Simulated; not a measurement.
Harmonic frequencies (cm⁻¹) at PBE0-D4/def2-TZVP from the program: 82, 126, 138, 232, 370, 605, 613, 714, 2703.

Each molecule was computed in one conformer, which needn't be the lowest.

**Question.** Which molecule is it?
A. `C#[C][InH][Cl]`
B. `[F][In]([F])[SH]`
C. `[Cl][InH2]`
D. `C#[C][In]([Cl])[Cl]`

**Answer.** B.

Wall-clock times of runs on species here: PBE0-D4/def2-TZVP vibrational analysis (4 runs), 5.5 s to 1.9 min each. They ran on 2 to 4 threads of various AMD EPYC and Arm Neoverse processors. Shared hosts; development build.
